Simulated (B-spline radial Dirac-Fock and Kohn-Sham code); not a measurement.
# Electron momentum distribution of Bk⁹³⁺: Compton profiles

System: the Bk⁹³⁺ ion, configuration 1s2 2s2.

Input of the calculation (task.json; shells as n, l, electrons):

```json
{"items": [{
  "Z": 97,
  "q": 93,
  "cfg": [[1, 0, 2], [2, 0, 2]],
  "A": 247,
  "rrms": 5.8153,
  "do": ["scatter"],
  "s": [0.0, 0.08, 0.1, 0.12, 0.14, 0.17, 0.2, 0.24, 0.29, 0.34, 0.41, 0.49, 0.59, 0.7, 0.84, 1.01, 1.2, 1.44, 1.72, 2.06, 2.47, 2.95, 3.53],
  "pz": [0, 0.1, 0.2, 0.3, 0.4, 0.5, 0.6, 0.8, 1.0, 1.2, 1.4, 1.6, 1.8, 2.0, 2.5, 3.0, 4.0, 5.0, 7.0, 10.0, 15.0, 20.0, 30.0, 40.0, 60.0, 100.0],
  "hv_scatter": [2000, 5000, 10000, 17479.3, 20000, 30000, 50000, 500000]
}]}
```

Command: `python xray_run.py task.json out`

Method: the impulse approximation on Dirac-Fock densities. Computed with a radial finite-basis atomic code. pz is in atomic units of momentum; subshell profiles are per electron, for a selection of subshells; open shells are spread over both j values by their weights.

```
 pz   J total  J 1s1/2   J 2s1/2
  0   0.06053  0.00677    0.0235
1.2   0.06037  0.00677    0.0234
1.4   0.06031  0.00677    0.0234
1.6   0.06024  0.00677    0.0234
1.8   0.06017  0.00677    0.0233
  2   0.06008  0.00677    0.0233
2.5   0.05983  0.00677    0.0232
  3   0.05953  0.00676    0.0230
  4   0.05876  0.00675    0.0226
  5   0.05780  0.00674    0.0222
  7   0.05533  0.00670    0.0210
 10   0.05054  0.00662    0.0187
 15   0.04103  0.00644    0.0141
 20   0.03163  0.00619   0.00963
 30   0.01821  0.00556   0.00355
 40   0.01205  0.00482   0.00120
 60  0.007958  0.00338  0.000600
100  0.003727  0.00147  0.000396
```

J(0) = 0.06053. The 2s1/2 subshell gives the largest part, 78 %.

Mean momentum ⟨p⟩ by subshell (a.u.): 1s1/2 124, 2s1/2 46.0.
